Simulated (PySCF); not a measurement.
## Spinor energies of Pu⁸⁸⁺ (plutonium, charge +88)

Start: [He] 2s2 2p2; 2p1/2 filled at m_j = -1/2, +1/2. Calculated with PySCF 2.14 in an uncontracted even-tempered set (16 s from 90 bohr⁻², ratio 2.4; 13 p from 120 bohr⁻², ratio 2.4; 5 d from 370 bohr⁻², ratio 2.6; 4 f from 560 bohr⁻², ratio 2.6): generalised Hartree-Fock with the X2C-1e Hamiltonian and a Gaussian nucleus; one run each with spin-orbit coupling (SO) switched off, then screened by Boettger's factors.

| spinor shell | electrons | ε, spin-free (eV) | ε, screened SO (eV) | weight of nominal j (screened SO) | rms radius, screened SO (bohr) |
| --- | --- | --- | --- | --- | --- |
| 1s1/2 | 2 | -134099.7 | -133899.3 | 1.000 | 0.0147 |
| 2s1/2 | 2 | -33343.9 | -33281.5 | 1.000 | 0.0582 |
| 2p1/2 | 2 | -29573.4 | -32855.5 | 1.000 | 0.0483 |

```
   quantity     spin-free   screened SO
E (hartree)  -14853.31872  -15098.98125
        M_J             0             0
       ⟨J²⟩         2.000         0.000
       ⟨L²⟩         2.000         1.333
       ⟨S²⟩         2.000         1.333
```

Breit and QED terms are absent; they matter most for the inner s and p1/2 levels.

Densities and radii are taken from the X2C orbitals without a picture-change correction, which distorts them close to the nucleus.

Without spin-orbit coupling the j labels of p, d and f shells carry no meaning; the spin-free column gives the mean over the occupied spinors of each nl shell.

Run times: of two timed runs behind this, the shorter needed 2.9 s of wall time and the longer 6 s, on one thread of Arm Neoverse V2. The hosts were shared with other jobs. Work shared with other runs, such as the integrals, isn't counted.
